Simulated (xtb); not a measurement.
Someone meant to run xtb 6.7.1 with GFN2-xTB on C4H10O2 (SMILES COCC(C)O), singlet, at a GFN2-xTB geometry.

Here is a job for xtb.
```
$ xtb mol.xyz --gfn 2 --chrg 0 --uhf 0 --json

# file mol.xyz
16

C     2.54950472    0.54334797   -0.24605806
O     1.38345909   -0.09997987    0.19559518
C     0.23988357    0.24045846   -0.55972664
C    -0.95499430   -0.50342354    0.04806535
C    -2.24478646   -0.19004403
O    -1.11983341   -0.13106068    1.39642165
H     2.45241018    1.63403526   -0.17660422
H     3.35582024    0.20771282    0.40294336
H     2.78045923    0.27681584   -1.28466438
H     0.06530137    1.32623464   -0.51216537
H     0.37389487   -0.04723821   -1.61269568
H    -0.74305430   -1.58420892   -0.01046806
H    -2.44188471    0.87797047   -0.66031259
H    -2.17127461   -0.50778994   -1.73444189
H    -3.06987896   -0.70923108   -0.22025609
H    -0.24844409   -0.16800953    1.80947925
```

It wrote (shortened):

```
########################################################################
[ERROR] Program stopped due to fatal error
-2- reading geometry input 'mol.xyz' failed
-1- Error: Could not parse coordinates from xyz file
 --> mol.xyz:7:31
  |
7 | C    -2.24478646   -0.19004403
  |                               ^ expected real value
  |
########################################################################
```

### Question
What went wrong, and how is it mended?

### Answer
The z coordinate of atom 5 was lost. The program stops before any SCF cycle: `-1- Error: Could not parse coordinates from xyz file`. Mend: give three coordinates.
```diff
-C    -2.24478646   -0.19004403
+C     -2.24478646    -0.19004403    -0.69843881
```
The mended run converges to -21.78143 Eh.
